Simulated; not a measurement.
Values are calculated unless marked as measured or tabulated.
All-electron atom: W31+ in [Ar] 3d10 4s2 4p4 4d7 5d2 (not the ground configuration).

Code: a radial shooting solver on a logarithmic mesh with Libxc functionals. Model: Dirac Kohn-Sham, PBEsol, spin-unpolarised, spherical densities, finite nucleus; open shells fill j = l - 1/2 first; Fermi nuclear charge, rms radius 5.3658 fm.

Energy parts (eV):
part                       energy
total                  -424762.55
kinetic                 480291.43
electron-nucleus      -1007559.00
Hartree                 109859.84
exchange-correlation     -7354.82

Orbitals (lengths in bohr, moments of r in powers of bohr; r(90%) holds 90 % of the orbital's charge):
orbital,occ.,eigenvalue (eV),<1/r>,r(90%),small-component weight
1s1/2,2,-70571.78,87.01,0.0334,7.78e-02
2s1/2,2,-13185.17,21.18,0.120,1.76e-02
2p1/2,2,-12665.98,21.15,0.106,1.77e-02
2p3/2,4,-11313.93,17.77,0.116,1.60e-02
3s1/2,2,-3962.057,7.826,0.293,5.88e-03
3p1/2,2,-3732.280,7.741,0.284,5.82e-03
3p3/2,4,-3435.625,6.873,0.304,5.34e-03
3d3/2,4,-3049.990,6.754,0.276,5.21e-03
3d5/2,6,-2985.395,6.550,0.282,5.07e-03
4s1/2,2,-1649.406,3.601,0.589,2.33e-03
4p1/2,2,-1551.612,3.523,0.593,2.27e-03
4p3/2,2,-1464.837,3.235,0.624,2.12e-03
4d3/2,4,-1304.941,3.104,0.627,1.98e-03
4d5/2,3,-1286.737,3.038,0.636,1.94e-03
5d3/2,2,-733.3873,1.732,1.12,9.71e-04
5d5/2,0,-726.1688,1.705,1.14,9.58e-04

The highest occupied level is 5d3/2 at -733.39 eV. The electron density at the nucleus is 1.423e+06 e/bohr^3.

The calculation behind this took 0.14 s (wall time) on one thread (processor not recorded).
